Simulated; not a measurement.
C2H6OSi can be A, `CC[Si]O`, or B, `C[SiH]1CO1`.

Gas-phase electronic energies from the program, PBE0-D4/def2-TZVP geometries. CCSD(T)/CBS is the MP2 limit (def2-TZVPP, def2-QZVPP) plus CCSD(T) − MP2 in def2-TZVPP, frozen cores. Functionals use def2-TZVPP. B3LYP here is the variant with VWN-RPA as its local correlation; programs differ in this. Each species was taken in one conformer, which may not be the lowest.

Task: Which isomer does CCSD(T)/CBS put lower? Give the gap. (An estimate is asked.)

Result: The calculation gave: A, by 10.0 kcal/mol.

Task: Give E(B) − E(A) in kcal/mol with B3LYP, CCSD/def2-TZVPP, r2SCAN-D4, LDA (SPW92), CCSD(T)/def2-TZVPP, MP2/def2-TZVPP, B2PLYP. (Estimate.)

Result: Computed: B3LYP 9.7, CCSD/def2-TZVPP 10.9, r2SCAN-D4 5.0, LDA (SPW92) 8.6, CCSD(T)/def2-TZVPP 10.4, MP2/def2-TZVPP 8.1, B2PLYP 9.2. None reverses the order clearly.

Task: Does the order hold for the free energy at 298.15 K (harmonic terms from PBE0-D4)? (Best estimate.)

Result: The calculation gave: Yes: G(B) − G(A) = +8.7 kcal/mol, for one conformer each.

Largest T1 diagnostic: 0.013.

At CCSD(T), def2-SVP lies +4.4 kcal/mol from the extrapolated value and def2-TZVPP +0.4 kcal/mol. Leaving LDA and LC-ωPBE aside and taking each functional with its dispersion term where it has one, the values, not all of them listed here, spread over 5.8 kcal/mol, from r2SCAN-D4 to BLYP-D4. LDA lies +0.8 kcal/mol from PBE without D4.

Wall times of runs on species here (10 atoms): BLYP-D4/def2-TZVPP single point (2 runs), 1.4 to 2.5 s each; CCSD(T)/def2-SVP single point (2 runs), 1.9 to 3.5 s each; PBE0-D4/def2-TZVP relaxation (2 runs), 14 to 23 s each; PBE0-D4/def2-TZVP vibrational analysis (2 runs), 71 s to 2.3 min each. They ran on 2 to 4 threads of Arm Neoverse V2. The hosts were shared with other jobs. The program was a development build.
